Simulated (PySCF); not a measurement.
Molecule: `C=C(C)S[SiH3]`, C₃H₈SSi.

Bonds (- single, = double, # triple, : aromatic): C1=C2, C2-C3, C2-S4, S4-Si5. C1 carries H6, H7; C3 carries H8, H9, H10; Si5 carries H11, H12, H13. H6 is cis to C3; H7 is trans to C3.

Frames of a GFN2-xTB Langevin trajectory at 600 K; GIAO PBE0/pcSseg-1 shieldings in PySCF 2.14.0 with density-fitted response routines, gas phase, non-relativistic; equivalent atoms averaged within each frame.

Referencing at the same level of theory: ¹³C (σref 186.93) and ²⁹Si (σref 349.16) and ¹H (σref 31.72) vs TMS; ³³S (σref 503.73) vs CS2. The references are static minima.

**Question.** How do the shifts (ppm) fluctuate along the trajectory?

**Answer.** 
```
         time (fs)     C2     C1    C3    S4    Si5    H6  H11/H12/H13    H7  H8/H9/H10
               250  167.2  116.3  36.3   -45  -61.0  6.67         5.36  4.48       3.24
               425  142.0  128.3  26.4   -95  -57.5  4.24         4.89  5.87       2.24
               625  141.7  128.0  29.9  -103  -42.3  5.58         5.64  4.93       1.89
               800  156.2  118.6  33.1    -9  -59.7  6.10         4.48  4.90       2.25
              1000  154.8  130.7  29.5  -121  -46.4  5.05         5.50  5.49       2.54
    mean of frames  152.4  124.4  31.0   -75  -53.4  5.53         5.17  5.13       2.43
standard deviation   10.8    6.5   3.8    47    8.4  0.94         0.48  0.55       0.51
```

5 frames give an uncertainty of the mean of about the standard deviation over 2.2 at best, since frames this close in time may not be independent; classical motion lacks zero-point vibration, and the reference would need the same averaging.

Timing: 5 timed runs behind this (PBE0/pcSseg-1 NMR shielding; inputs of 13 atoms) took 30 to 48 s of wall time each (median 33 s), on one thread (processor not recorded).
